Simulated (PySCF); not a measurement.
## Np⁸⁴⁺ (neptunium, charge +84): UHF calculation

Configuration: [He] 2s2 2p5, 2P determinant. Calculation: PySCF 2.14, in an even-tempered Gaussian basis (18 s from 71 bohr⁻², ratio 2.2; 13 p from 93 bohr⁻², ratio 2.2; 5 d from 360 bohr⁻², ratio 2.4; 5 f from 530 bohr⁻², ratio 2.4; 4 g from 800 bohr⁻², ratio 2.4); the spin-free X2C one-electron Hamiltonian (Gaussian nucleus).

```
Total energy                                                  : -17579.217008 hartree
One-electron energy                                           : -18338.7742 hartree
Hartree (Coulomb) energy                                      : 938.9734 hartree
Exchange energy                                               : -179.4163 hartree
⟨S²⟩                                                          : 0.7500
⟨L²⟩                                                          : 2.000
Sum of ⟨r⟩                                                    : 0.3865 bohr
Sum of ⟨r²⟩                                                   : 0.02327 bohr²
Traceless quadrupole moment −½Σ⟨3z² − r²⟩ along its main axis : 0.00126 e·bohr²
```

```csv
shell,electrons,mean orbital energy (hartree),spread (hartree),"rms radius, mean of both spins (bohr)"
1s α,1,-4733.36496,0,0.0150
1s β,1,-4731.85462,0,0.0150
2s α,1,-1147.83619,0,0.0597
2s β,1,-1144.64357,0,0.0597
2p α,3,-1013.06595,2.03724,0.0560
2p β,2,-1011.38134,0,0.0560
```

Spin-orbit coupling, absent here, splits the open shell strongly.

Densities and radii are taken from the X2C orbitals without a picture-change correction, which distorts them close to the nucleus.

Spin-orbit constants ζ (cm⁻¹) from the X2C one-electron operator on these orbitals: bare nucleus, nucleus screened by l(l+1)(2l+1)/3 electrons, and screened by the Breit-Pauli mean field of the electrons.

| shell | bare | screened nucleus | mean field |
| --- | --- | --- | --- |
| 2p | 19980000 | 19550000 | 19470000 |

To first order the Landé constant is A = -19470000 cm⁻¹, so the lowest level has J = 3/2 and lies 1210 eV below the centre of the term. First order in ζ underestimates the shift of the j = l − 1/2 level at high Z.
